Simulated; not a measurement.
Isolated molecules relaxed with PBE0-D4/def2-TZVP; ΔE leaves out vibrations. CCSD(T)/CBS is the MP2 limit (def2-TZVPP, def2-QZVPP) plus CCSD(T) − MP2 in def2-TZVPP, frozen cores. This one scheme is used for every species. One conformer a species, not always the lowest.

`C[Si]([AlH2])([SiH3])Cl` + `OB(O)O` → `OB(O)O[SiH3]` + `C[SiH]([AlH2])Cl`  (cleavage of the Si–Si bond)

`C[Si]([AlH2])([SiH3])Cl`:

Z-matrix (Å, degrees):
```
C
Si 1 1.875
H 1 1.092 2 110.7
H 1 1.094 2 109.9 3 119.7
H 1 1.092 2 110.9 3 -120.6
Al 2 2.452 1 117.5 3 167.1
Si 2 2.341 1 110.7 3 -55.9
Cl 2 2.110 1 107.2 3 59.0
H 6 1.587 2 119.9 1 160.6
H 6 1.589 2 119.9 1 -24.6
H 7 1.491 2 109.3 1 -66.4
H 7 1.487 2 110.3 1 174.5
H 7 1.489 2 111.1 1 53.3
```

`OB(O)O`:

Z-matrix (Å, degrees):
```
B
O 1 1.366
O 1 1.366 2 120.0
O 1 1.366 2 120.0 3 180.0
H 2 0.960 1 112.2 3 -0.0
H 3 0.960 1 112.2 2 180.0
H 4 0.960 1 112.2 2 0.0
```

`OB(O)O[SiH3]`:

```xyz
10

O     0.189    1.458   -0.853
B    -0.597    0.849    0.082
O    -1.653    1.524    0.623
O    -0.313   -0.431    0.463
Si    0.890   -1.448   -0.035
H    -0.097    2.353   -1.048
H    -2.129    0.994    1.266
H     0.782   -1.715   -1.491
H     2.223   -0.873    0.273
H     0.705   -2.711    0.720
```

`C[SiH]([AlH2])Cl`:

Cartesian coordinates in Å:
```
C -0.658 0.755 1.278
Si 0.694 -0.033 0.250
Al -0.073 -1.062 -1.855
Cl 2.100 1.439 -0.189
H -1.175 1.538 0.720
H -1.392 0.000 1.573
H -0.236 1.199 2.182
H 1.411 -1.026 1.103
H 0.457 -0.555 -3.262
H -1.126 -2.254 -1.800
```

| level | ΔE (kJ/mol) |
| --- | --- |
| HF/def2-TZVPP | -112.9 |
| MP2/def2-QZVPP | -86.9 |

Problem. What does CCSD(T)/CBS give? (Best estimate.)

Solution. The program gave: -81.5 kJ/mol. The listed levels differ from it by -31.4, -5.4 kJ/mol.

Largest T1 diagnostic among the species: 0.012.

From PBE to PBE0 (25 % exact exchange), in def2-TZVPP and without D4, ΔE moves by −8.4 kJ/mol. In def2-TZVPP, CCSD(T) changes the Hartree–Fock value by +31.1 kJ/mol (the triples alone add +4.9 kJ/mol) and MP2 changes it by +26.7 kJ/mol.

CCSD(T)/CBS has its own doubt, a few kJ/mol and more with outer-core shells, so smaller differences from it don't rank the levels.

Wall times of runs on species here (7 to 13 atoms): PBE0-D4/def2-TZVPP single point (4 runs), 1.3 to 6 s each on 2 to 4 threads; CCSD(T)/def2-QZVPP single point, 11 s on one NVIDIA H100 GPU, with 2 threads; PBE0-D4/def2-TZVP relaxation (4 runs), 8.5 s to 5.1 min each on 2 to 4 threads; MP2/def2-QZVPP single point (3 runs), 18 to 36 s each on 2 to 4 threads; PBE0-D4/def2-TZVP vibrational analysis (2 runs), 1.9 to 3.5 min each on 2 to 4 threads; CCSD(T)/def2-TZVPP single point (4 runs), 3.5 s to 15 min each on 2 to 4 threads, plus one NVIDIA H100 GPU for one of the runs. They ran on AMD EPYC 7R13 or Arm Neoverse V1. The hosts and some GPUs were shared, so the times are rough. The program was a development build.
